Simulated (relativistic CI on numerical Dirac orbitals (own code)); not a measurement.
The magnetic moment of free Pa3+ at 300 K

Problem. Pa3+ (5f²) has the ground term ³H, whose calculated levels (Dirac-Coulomb-Breit CI, one configuration, Slater integrals scaled by 0.85) lie at J = 4: 0, J = 5: 4199, J = 6: 8101 cm⁻¹. Find the effective moment at 300 K in LS coupling.

Working.
1. S = 1, L = 5. The ground level J = 4 has g_J = 3/2 + [S(S + 1) − L(L + 1)]/[2J(J + 1)] = 0.8000 and g_J√(J(J + 1)) = 3.58 μB.
2. kT = 208.5 cm⁻¹. Populations (2J + 1)e^(−E/kT)/Z: J = 4: 1.000.
3. The field also mixes neighbouring J. With F_J = [(S + L + 1)² − J²][J² − (S − L)²]/J, each level gains α_J = [F_(J+1)/(E_(J+1) − E_J) − F_J/(E_J − E_(J−1))]/[6(2J + 1)], and μ²(J) = g_J²J(J + 1) + 3kT α_J.
4. Values of μ²(J): J = 4: 12.800 + 0.119.
5. The thermal average gives μ_eff = 3.59 μB, or χT = μ²/8 = 1.61 cm³ K mol⁻¹.

Remark. The computed ground level holds 91 % of ³H and has g = 0.8186, with g_s = 2.0023, relativistic corrections and term mixing, against 0.8000 above. The excited levels lie far above kT, so the ground-level formula is enough. A crystal field changes the moment at low temperature.

Timing: the calculation behind this needed 0.26 s on one thread (processor not recorded).
